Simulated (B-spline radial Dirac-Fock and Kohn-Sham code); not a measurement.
**Conversion-electron coefficients: At, 20 keV**

Z = 85 (astatine), transition energy 20 keV. Level of theory: a Dirac-Hartree-Slater potential of the neutral atom with a Latter tail (no hole, which puts coefficients of high multipoles low close above an edge), finite nucleus with surface currents; a radial atomic solver. The K shell is not open to conversion at this energy. Subshells that would emit electrons below 1 keV are left out.

| subshell | electron energy (keV) | E2 | E4 | M1 | M2 | M4 |
| --- | --- | --- | --- | --- | --- | --- |
| L1 | 2.51 | 178 | 24700 | 184 | 25300 | 6.63e+06 |
| L2 | 3.21 | 6660 | 1.37e+07 | 20.3 | 981 | 78800 |
| L3 | 5.79 | 7420 | 2.28e+07 | 1.66 | 15500 | 7.45e+08 |
| M1 | 15.68 | 40.6 | 101000 | 43.3 | 7070 | 1.48e+07 |
| M2 | 15.99 | 1700 | 1.71e+07 | 5.17 | 384 | 541000 |
| M3 | 16.57 | 1960 | 1.64e+07 | 0.418 | 4400 | 3.91e+08 |
| M4 | 17.09 | 30.1 | 3.16e+07 | 0.0585 | 77.4 | 4.08e+06 |
| M5 | 17.21 | 24.1 | 3.86e+07 | 0.0315 | 4.50 | 1.13e+08 |
| total |  | 19200 | 1.78e+08 | 271 | 57700 | 1.47e+09 |

**Question.** For a pure M1 transition, what fraction of decays emits a photon?

**Answer.** 1/(1 + α) = 0.00367 with the total α = 271; the total includes the outer subshells that are not listed.

Values without a named source are computed, but for edge energies of neutral atoms, which are taken from tables.
